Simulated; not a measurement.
Values are calculated unless marked as measured or tabulated.
Species: Co IV. Configuration: [Ne] 3s1.5 3p6 3d6 4f0.5 (fractional occupations, a model configuration). Code: a radial shooting solver on a logarithmic mesh with Libxc functionals. Model: scalar-relativistic Kohn-Sham, LDA (Slater exchange, Perdew-Wang correlation), spin-polarised, spherical densities, finite nucleus; open shells are filled with parallel spins first; Fermi nuclear charge, rms radius 3.7875 fm.

Normalised radial functions P(r) = r R(r), r in bohr:

| r | 3s up | 3p down | 3d down |
|---|---|---|---|
| 0.00186 | 0.0618 | 0.0009 | 0.0000 |
| 0.002481 | 0.0806 | 0.0016 | 0.0000 |
| 0.003309 | 0.1044 | 0.0027 | 0.0000 |
| 0.004378 | 0.1334 | 0.0045 | 0.0000 |
| 0.005839 | 0.1697 | 0.0077 | 0.0000 |
| 0.007788 | 0.2128 | 0.0131 | 0.0001 |
| 0.01039 | 0.2617 | 0.0222 | 0.0002 |
| 0.01385 | 0.3128 | 0.0373 | 0.0005 |
| 0.01833 | 0.3581 | 0.0609 | 0.0011 |
| 0.02445 | 0.3885 | 0.0991 | 0.0024 |
| 0.03261 | 0.3844 | 0.1568 | 0.0054 |
| 0.04349 | 0.3224 | 0.2397 | 0.0116 |
| 0.05801 | 0.1801 | 0.3489 | 0.0243 |
| 0.07737 | -0.0501 | 0.4753 | 0.0493 |
| 0.1024 | -0.3307 | 0.5870 | 0.0941 |
| 0.1365 | -0.5923 | 0.6357 | 0.1733 |
| 0.1821 | -0.6854 | 0.5420 | 0.2989 |
| 0.2429 | -0.4704 | 0.2439 | 0.4756 |
| 0.324 | 0.0741 | -0.2449 | 0.6873 |
| 0.4286 | 0.7358 | -0.7711 | 0.8826 |
| 0.5717 | 1.2109 | -1.1418 | 1.0061 |
| 0.7625 | 1.2287 | -1.1711 | 0.9968 |
| 1.017 | 0.8636 | -0.8905 | 0.8519 |
| 1.356 | 0.4201 | -0.5004 | 0.6189 |
| 1.795 | 0.1386 | -0.2041 | 0.3743 |
| 2.394 | 0.0262 | -0.0525 | 0.1714 |
| 3.193 | 0.0025 | -0.0076 | 0.0550 |
| 4.258 | 0.0001 | -0.0005 | 0.0109 |
| 5.68 | 0.0000 | 0.0000 | 0.0011 |
| 7.515 | 0.0000 | 0.0000 | 0.0001 |
| 10.02 | 0.0000 | 0.0000 | 0.0000 |
| 13.37 | 0.0000 | 0.0000 | 0.0000 |

3s up: eigenvalue -150.48 eV, 2 radial nodes at r = 0.0732, 0.314 bohr, <r> = 0.764 bohr, 90 % of the charge inside 1.14 bohr. 3p down: eigenvalue -108.14 eV, 1 radial node at r = 0.283 bohr, <r> = 0.803 bohr, 90 % of the charge inside 1.23 bohr. 3d down: eigenvalue -49.641 eV, 0 radial nodes, <r> = 0.924 bohr, 90 % of the charge inside 1.55 bohr.

Time and hardware: the calculation behind this took 0.15 s of wall time on one thread (processor not recorded).
